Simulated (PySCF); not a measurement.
Isomers of C5H15NSi2 side by side.

PySCF, CAM-B3LYP/def2-SVPD, density fitting, gas phase; each molecule at its own PBE0-D3(BJ)/def2-SVP geometry, one conformer. Singlet excitations by full TDDFT with frozen cores, triplets by Tamm–Dancoff TDDFT and ionisation energies by ΔSCF, from the lowest of the holes tried. 

Torsions of the conformers computed, which needn't be the lowest (atom-mapped SMILES):
- `[CH3:1]/[CH:2]=[CH:3]/[CH2:4][SiH2:5][SiH2:6][NH:7][CH3:8]`: C2–C3–C4–Si5 -102°, C3–C4–Si5–Si6 53°, C4–Si5–Si6–N7 167°, Si5–Si6–N7–C8 -54°
- `[CH3:1][N:2]([SiH2:3][SiH3:4])[CH:5]1[CH2:6][CH2:7][CH2:8]1`: C1–N2–Si3–Si4 -19°, C1–N2–C5–C6 -72°
- `[CH3:1]/[CH:2]=[CH:3]\[CH2:4][SiH2:5][SiH2:6][NH:7][CH3:8]`: C2–C3–C4–Si5 -98°, C3–C4–Si5–Si6 64°, C4–Si5–Si6–N7 179°, Si5–Si6–N7–C8 -53°
- `[CH3:1][SiH2:2]/[CH:3]=[CH:4]\[SiH2:5][N:6]([CH3:7])[CH3:8]`: C1–Si2–C3–C4 -99°, C3–C4–Si5–N6 48°, C4–Si5–N6–C7 -144°
- `[CH3:1][CH2:2]/[CH:3]=[CH:4]\[SiH2:5][NH:6][SiH2:7][CH3:8]`: C1–C2–C3–C4 -122°, C3–C4–Si5–N6 145°, C4–Si5–N6–Si7 117°, Si5–N6–Si7–C8 -110°

The conformers of `CCC[C@@H]1C[SiH2]N[SiH2]1`, `CCC[Si@H]1CC[SiH2]N1` and `CC(C)[Si@@H]1CC[SiH2]N1` aren't listed.

Reference: `CCC[C@@H]1C[SiH2]N[SiH2]1`, with HOMO energy -8.55 eV, LUMO energy 1.05 eV, lowest singlet excitation 6.25 eV, lowest triplet excitation 5.93 eV, mean polarisability 117.6 au and vertical ionisation energy 9.19 eV.

Changes against it:

```json
{"molecule": "C/C=C\\C[SiH2][SiH2]NC", "Δ electronic energy (kcal/mol)": "+43.6", "Δ HOMO energy (eV)": "+0.64", "Δ LUMO energy (eV)": "-0.24", "Δ lowest singlet excitation (eV)": "-0.78", "Δ lowest triplet excitation (eV)": "-1.76", "Δ mean polarisability (au)": "+9.1", "Δ vertical ionisation energy (eV)": "-0.66"}
{"molecule": "C[SiH2]/C=C\\[SiH2]N(C)C", "Δ electronic energy (kcal/mol)": "+45.7", "Δ HOMO energy (eV)": "+0.81", "Δ LUMO energy (eV)": "-0.99", "Δ lowest singlet excitation (eV)": "-1.35", "Δ lowest triplet excitation (eV)": "-2.08", "Δ mean polarisability (au)": "+4.9", "Δ vertical ionisation energy (eV)": "-0.94"}
{"molecule": "CC/C=C\\[SiH2]N[SiH2]C", "Δ electronic energy (kcal/mol)": "+14.5", "Δ HOMO energy (eV)": "+0.10", "Δ LUMO energy (eV)": "-0.36", "Δ lowest singlet excitation (eV)": "-0.19", "Δ lowest triplet excitation (eV)": "-1.83", "Δ mean polarisability (au)": "+7.3", "Δ vertical ionisation energy (eV)": "-0.19"}
{"molecule": "CC(C)[Si@@H]1CC[SiH2]N1", "Δ electronic energy (kcal/mol)": "-6.4", "Δ HOMO energy (eV)": "+0.18", "Δ LUMO energy (eV)": "+0.08", "Δ lowest singlet excitation (eV)": "+0.06", "Δ lowest triplet excitation (eV)": "+0.08", "Δ mean polarisability (au)": "-1.7", "Δ vertical ionisation energy (eV)": "-0.24"}
```

Rows whose labels were lost:

```csv
row,Δ electronic energy (kcal/mol),Δ HOMO energy (eV),Δ LUMO energy (eV),Δ lowest singlet excitation (eV),Δ lowest triplet excitation (eV),Δ mean polarisability (au),Δ vertical ionisation energy (eV)
P,+43.1,+0.70,-0.17,-0.75,-1.81,+10.2,-0.73
Q,-7.8,+0.16,+0.10,+0.07,+0.08,-0.4,-0.20
R,+57.4,+0.94,+0.07,-0.51,-0.40,+6.4,-1.13
```

**Question.** Which row belongs to which of `C/C=C/C[SiH2][SiH2]NC`, `CN([SiH2][SiH3])C1CCC1` and `CCC[Si@H]1CC[SiH2]N1`?

**Answer.** P = `C/C=C/C[SiH2][SiH2]NC`, Q = `CCC[Si@H]1CC[SiH2]N1` and R = `CN([SiH2][SiH3])C1CCC1`. P and Q are told apart most clearly by the electronic energy (+43.1 against -7.8 kcal/mol); P and R are told apart most clearly by the electronic energy (+43.1 against +57.4 kcal/mol); Q and R are told apart most clearly by the electronic energy (-7.8 against +57.4 kcal/mol); P comes close to the labelled row of `C/C=C\C[SiH2][SiH2]NC` in every column; Q comes close to the labelled row of `CC(C)[Si@@H]1CC[SiH2]N1` in every column.

Cost: 8 timed runs behind this (TDDFT CAM-B3LYP/def2-SVPD; inputs of 23 atoms) took 3.1 to 13 min of wall time each (median 6 min), on one thread of various AMD EPYC, Arm Neoverse and Intel Xeon processors. The hosts were shared, so the times are rough.
